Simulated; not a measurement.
Input (PBE0/def2-TZVPD):

Input:
```yaml
crystal:
  periodic: [false, false, false]
  atoms:
    - {symbol: Te, position_ang: [-0.00086602, 0.04357642, -0.00046690]}
    - {symbol: H, position_ang: [-1.16344719, -1.15662377, 0.00586249]}
    - {symbol: H, position_ang: [1.20848046, -1.10935031, 0.01841644]}
basis:
  gaussian:
    orbitals: def2-TZVPD
hamiltonian:
  xc: {name: PBE0}
total_charge: 1
magnetization: {spin_polarized: true, initial_magnetization: 1}
output: {forces: true}
```

End of the output:

```
WARN dft: RAYON_NUM_THREADS=1 ignored (pool sized by the plan → 1); use --threads N
Functional definition: PBE0
integrals: 0.01 GiB planned
579 factors; their error is unknown
mean field: 0.21 GiB planned
mean field evaluation 1: about -7316.2884 eV, gradient 9.3e0 eV
mean field evaluation 2: about -7316.5265 eV, gradient 7.8e0 eV
mean field evaluation 4: about -7316.6737 eV, gradient 3.6e-1 eV
mean field evaluation 8: about -7316.8407 eV, gradient 1.2e-2 eV
mean field -7316.84070350 eV, -268.8889363209 hartree, gradient 1.7e-5 eV, S^2 0.754868; 0 other end points of the search recorded, 0 dependent functions left out
the calculation of the forces begins
reference -7316.84072608 eV, -268.8889371506 hartree; 13, 12 occupied and 64, 65 virtual orbitals, 579 factors
Total energy: -7316.84072608 eV, -268.8889371506 hartree
Atom 0 at    -0.000866     0.043576    -0.000467 Å, force     0.002006    -0.100951     0.001082 eV/Å
Atom 1 at    -1.163447    -1.156624     0.005862 Å, force     0.051756     0.051527    -0.000262 eV/Å
Atom 2 at     1.208480    -1.109350     0.018416 Å, force    -0.053762     0.049424    -0.000820 eV/Å
Dipole moment:     0.003608    -0.181539     0.001945 e Å
```
